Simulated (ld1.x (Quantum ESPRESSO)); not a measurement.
# fermium, TM: configuration errors across variants

Fm (Z = 100), norm-conserving Troullier–Martins (Kleinman–Bylander form), made with ld1.x (Quantum ESPRESSO) 7.5 (PBE, fully relativistic). Core [Xe] 4f14 5d10, reference 5f12 6s2 6p6 6d0 7s2 7p0. Waves: 6s (bound): rc 1.75 bohr; 6d (bound, empty): rc 3.55 bohr; 5f (bound): rc 1.15 bohr; 6p (bound): rc 1.65 bohr. Local part: the p channel. Core correction: none.

Open shells are filled in proportion to 2j + 1 (rel_dist='average').

Occupied shells without a wave of their own: 7s. They enter only through the test configuration that unscreens the potential.

All-electron excitation energies from the reference (eV): (1) 5f12 6s2 6p6 6d0 7s1 7p0 6.760; (2) 5f12 6s2 6p6 6d0 7s0 7p0 19.408; (3) 5f11 6s2 6p6 6d0 7s0 7p0 46.230; (4) 5f10 6s2 6p6 6d0 7s0 7p0 88.899; (5) 5f12 6s2 6p6 6d0.5 7s1.5 7p0 1.759; (6) 5f13 6s2 6p6 6d0 7s0 7p0 6.609.

For the base: The 7s level has no wave, so the channel is fitted at the deeper level alone: the likely source of the large errors.

Tests that are not counted but printed errors over 1 eV. “base”: 5f12 6s2 6p6 6d0 7s0 7p1 (solver errors, printed error -2.9 eV). “all radii scaled by about 0.83 (s 1.46, p 1.36, d 2.94, f 0.96 bohr)”: 5f12 6s2 6p6 6d0 7s0 7p1 (solver errors, printed error -2.6 eV). “all radii scaled by about 0.91 (s 1.60, p 1.50, d 3.24, f 1.06 bohr)”: 5f12 6s2 6p6 6d0 7s0 7p1 (solver errors, printed error -2.5 eV). “all radii scaled by about 1.08 (s 1.90, p 1.78, d 3.84, f 1.24 bohr)”: 5f12 6s2 6p6 6d0 7s0 7p1 (solver errors, printed error -3.4 eV). “all radii scaled by about 1.20 (s 2.10, p 1.98, d 4.28, f 1.38 bohr)”: 5f12 6s2 6p6 6d0 7s0 7p1 (solver errors, printed error -5.2 eV).

3 further variants failed, have other tests or too few solved ones, and are left out.

The file “base” misses its own reference levels by 10.8 eV. The file “all radii scaled by about 0.83 (s 1.46, p 1.36, d 2.94, f 0.96 bohr)” misses its own reference levels by 10.9 eV. The file “all radii scaled by about 0.91 (s 1.60, p 1.50, d 3.24, f 1.06 bohr)” misses its own reference levels by 10.8 eV. The file “all radii scaled by about 1.08 (s 1.90, p 1.78, d 3.84, f 1.24 bohr)” misses its own reference levels by 10.8 eV. The file “all radii scaled by about 1.20 (s 2.10, p 1.98, d 4.28, f 1.38 bohr)” misses its own reference levels by 10.7 eV.

Errors AE − PS in meV (a dash: test not solved or not reliable):

| change | (1) | (2) | (3) | (4) | (5) | (6) | bound ghosts |
| --- | --- | --- | --- | --- | --- | --- | --- |
| base | -287 | -756 | -1264 | -1933 | -105 | -404 | not determined |
| all radii scaled by about 0.83 (s 1.46, p 1.36, d 2.94, f 0.96 bohr) | -181 | -482 | -833 | -1339 | -66 | -263 | not determined |
| all radii scaled by about 0.91 (s 1.60, p 1.50, d 3.24, f 1.06 bohr) | -161 | -426 | -752 | -1243 | -59 | -236 | not determined |
| all radii scaled by about 1.08 (s 1.90, p 1.78, d 3.84, f 1.24 bohr) | -513 | -1347 | -2170 | -3143 | -187 | -712 | not determined |
| all radii scaled by about 1.20 (s 2.10, p 1.98, d 4.28, f 1.38 bohr) | -1184 | -3089 | -4797 | -6639 | -437 | -1657 | not determined |

(1) Give the same row for: all radii scaled by about 1.17 (s 2.04, p 1.92, d 4.14, f 1.34 bohr).

Answers

(1) -890, -2329, -3658, -5127, -327, -1238; bound ghosts: not determined. Not counted: 5f12 6s2 6p6 6d0 7s0 7p1 (solver errors, printed error -4.4 eV).

Run times: 6 timed runs behind this needed 4.9 to 5.1 s of wall time each (median 4.9 s), on one thread (processor not recorded).
